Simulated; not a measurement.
The multiplicity was assumed; other spin states weren't computed. def2 core potentials replace the inner electrons of Zr.

B3LYP has the VWN-RPA correlation part, as in Gaussian. 

**Zr3O6 started as a ring (charge 0, multiplicity 1)**

Method: B3LYP-D3(BJ)/def2-TZVP // PBE-D3(BJ)/def2-SVP.

```
Quantity                                                Result
------------------------------------------------  ------------
HOMO                                                  -6.94 eV
dipole moment                                          11.77 D
LUMO                                                  -3.95 eV
HOMO–LUMO gap                                          2.99 eV
vertical ionisation energy (Delta-SCF)                 8.75 eV
adiabatic ionisation energy (no zero-point term)       8.61 eV
hole reorganisation energy (four-point)               0.303 eV
vertical electron affinity (Delta-SCF)                 2.42 eV
adiabatic electron affinity (no zero-point term)       2.63 eV
electron reorganisation energy (four-point)           0.488 eV
total energy                                      -16144.68 eV
```

Bonded distances (Å): Zr1–Zr2 3.118, Zr1–Zr3 3.144, Zr1–O4 2.231, Zr1–O6 2.011, Zr1–O7 1.781, Zr1–O8 2.171, Zr2–Zr3 3.118, Zr2–O4 1.952, Zr2–O5 1.881, Zr2–O8 1.881, Zr3–O4 2.231, Zr3–O5 2.171, Zr3–O6 2.011, Zr3–O9 1.781. Angles (°): Zr2–Zr1–Zr3 59.7, Zr2–Zr1–O4 38.5, Zr2–Zr1–O6 96.0, Zr2–Zr1–O7 134.1, Zr2–Zr1–O8 36.4, Zr3–Zr1–O4 45.2, Zr3–Zr1–O6 38.6, Zr3–Zr1–O7 139.8, Zr3–Zr1–O8 88.5, O4–Zr1–O6 81.7, O4–Zr1–O7 116.3, O4–Zr1–O8 74.4, O6–Zr1–O7 121.1, O6–Zr1–O8 114.4, O7–Zr1–O8 124.3, Zr1–Zr2–Zr3 60.5, Zr1–Zr2–O4 45.3, Zr1–Zr2–O5 94.8, Zr1–Zr2–O8 43.2, Zr3–Zr2–O4 45.3, Zr3–Zr2–O5 43.2, Zr3–Zr2–O8 94.8, O4–Zr2–O5 87.9, O4–Zr2–O8 87.9, O5–Zr2–O8 107.3, Zr1–Zr3–Zr2 59.7, Zr1–Zr3–O4 45.2, Zr1–Zr3–O5 88.5, Zr1–Zr3–O6 38.6, Zr1–Zr3–O9 139.8, Zr2–Zr3–O4 38.5, Zr2–Zr3–O5 36.4, Zr2–Zr3–O6 96.0, Zr2–Zr3–O9 134.1, O4–Zr3–O5 74.4, O4–Zr3–O6 81.7, O4–Zr3–O9 116.4, O5–Zr3–O6 114.4, O5–Zr3–O9 124.3, O6–Zr3–O9 121.1, Zr1–O4–Zr2 96.1, Zr1–O4–Zr3 89.6, Zr2–O4–Zr3 96.1, Zr2–O5–Zr3 100.4, Zr1–O6–Zr3 102.8, Zr1–O8–Zr2 100.4.
Charge 0, spin multiplicity 1.
